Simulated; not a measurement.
Program: an electronic-structure code.

input.yaml

```yaml
crystal:
  periodic: [false, false, false]
  atoms:
    - { symbol: Si, position_ang: [0.038207, 0.011889, 0.044448] }
    - { symbol: Cl, position_ang: [0.404908, -0.406981, 2.051904] }
    - { symbol: O, position_ang: [1.481992, 0.25395, -0.816709] }
    - { symbol: H, position_ang: [1.956897, -0.606519, -0.998141] }
    - { symbol: H, position_ang: [-0.660606, 1.318961, -0.023177] }
    - { symbol: Si, position_ang: [-1.151059, -1.887122, -0.692143] }
    - { symbol: H, position_ang: [-2.10742, -2.337318, 0.317882] }
    - { symbol: H, position_ang: [-1.699595, -1.673896, -2.150237] }
    - { symbol: H, position_ang: [-0.079113, -2.969848, -0.875043] }
basis:
  gaussian: { orbitals: def2-SVP }
hamiltonian:
  xc: pbe
  dispersion: d4
md:
  timestep: 10.0
  n_steps: 25
  ensemble: nve_milne
  temperature: 700.0
  initial_velocities: maxwell_boltzmann
  seed: 452923
```

Command:

```bash
$ dft run input.yaml --threads 2 --pin off --max-ram 3072MiB --backend cpu --events-out ev --progress --plain --runs-dir out
```

Task: Is this a sound run?

Result: The time step is many times too long. The program accepted the input, but its numbers aren't properties of this system. The calculation hadn't finished when its time ran out.

```
md step     0: t =     0.00 fs  T =   700.0 K  F+E_penalty+E_count = -30382.44814154 eV  E_kin = 0.633374 eV  conserved = -30381.81476754 eV  (26 SCF iters)
[... lines left out ...]
Error: SIGTERM received: run cancelled behind 668 evaluations of the mean field
```

The PBE-D4/def2-SVP dynamics run behind this (9 atoms in its input) was stopped at its time limit after 90 s of wall time on 2 threads of Intel Xeon Platinum 8375C (Ice Lake), with a peak memory of 0.21 GiB. The host was shared, and the program was a development build.
